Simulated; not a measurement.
The nuclear charge of the americium ion Am2+ is varied continuously with 93 electrons held in [Rn] 5f7. All-electron calculation, Dirac Kohn-Sham, BLYP, spin-unpolarised, spherical densities, finite nucleus; open shells fill j = l - 1/2 first; Fermi nuclear charge, rms radius 5.9048 fm. Program: a radial shooting solver on a logarithmic mesh with Libxc functionals. By the Hellmann-Feynman theorem dE/dZ = E(electron-nucleus)/Z, the electronic potential at the nucleus (averaged over a nucleus of fixed radius).

Z     E (hartree)  E(electron-nucleus)/Z (hartree)   HOMO  e(HOMO) (eV)  <r> HOMO (bohr)
94.5  -30081.8021                         -826.128  5f7/2        -8.824            1.478
94.6  -30164.4939                         -827.708  5f7/2        -9.975            1.452
94.7  -30247.3437                         -829.289  5f7/2       -11.164            1.428
94.8  -30330.3517                         -830.872  5f7/2       -12.388            1.407
94.9  -30413.5182                         -832.457  5f7/2       -13.646            1.386
95    -30496.8433                         -834.045  5f7/2       -14.935            1.368
95.1  -30580.3272                         -835.634  5f7/2       -16.254            1.350
95.2  -30663.9701                         -837.225  5f7/2       -17.603            1.334
95.3  -30747.7723                         -838.818  5f7/2       -18.978            1.318
95.4  -30831.7338                         -840.414  5f7/2       -20.381            1.303
95.5  -30915.8551                         -842.012  5f7/2       -21.809            1.289
95.6  -31000.1362                         -843.612  5f7/2       -23.262            1.276
95.7  -31084.5775                         -845.214  5f7/2       -24.739            1.263
95.8  -31169.1791                         -846.819  5f7/2       -26.240            1.251
95.9  -31253.9413                         -848.426  5f7/2       -27.764            1.239
96    -31338.8644                         -850.036  5f7/2       -29.310            1.227

The central difference of E at Z = 95 is -834.045 hartree, to compare with the third column; the second derivative is -15.9 hartree.

Cost: 16 timed runs behind this needed 0.13 to 0.14 s of wall time each (median 0.14 s), on one thread (processor not recorded).
